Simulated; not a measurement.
Molecule: HTe, net charge 1, triplet state. 
Structure (B3LYP-D3(BJ)/def2-TZVP minimum search):
```
Te
H 1 1.6751
```
Charge +1, spin multiplicity 3.

Property: vertical electron affinity (to the doublet state of charge +0; a negative value means that the extra electron is unbound and the number depends on the basis; each state is the SCF solution reached for its spin), in eV. Correlated levels leave the core frozen; radicals and triplets are spin-unrestricted; no spin-orbit term is included. Frozen are the shells of the preceding noble gas and the d and f shells that filled before the atom's block. In def2 rows, elements after Kr have scalar-relativistic effective core potentials. Basis-set limits of correlation are two-point, X^-3; Hartree-Fock from the larger set.

| level | program | vertical electron affinity (eV) |
|---|---|---|
| SVWN5/def2-TZVPD | unnamed code | 9.10 |
| r2SCAN/def2-TZVPD | unnamed code | 8.83 |
| B3LYP/def2-TZVPD | unnamed code | 8.97 |
| PBE0/def2-TZVPD | unnamed code | 8.85 |
| BHLYP/def2-TZVPD | unnamed code | 8.82 |
| CAM-B3LYP/def2-TZVPD | unnamed code | 8.98 |
| wB97M-V/def2-TZVPD | unnamed code | 8.86 |
| wB97X-V/def2-TZVPD | unnamed code | 8.96 |
| wB97X/def2-TZVPD | unnamed code | 9.00 |
| CCSD/def2-SVPD | unnamed code | 8.43 |
| CCSD/def2-TZVPPD | unnamed code | 8.65 |
| CCSD/def2-QZVPPD | unnamed code | 8.76 |
| CCSD/CBS(def2-TZVPPD,def2-QZVPPD) | unnamed code | 8.85 |
| CCSD(T)/def2-SVPD | unnamed code | 8.46 |
| CCSD(T)/CBS(def2-TZVPPD,def2-QZVPPD) | unnamed code | 8.91 |
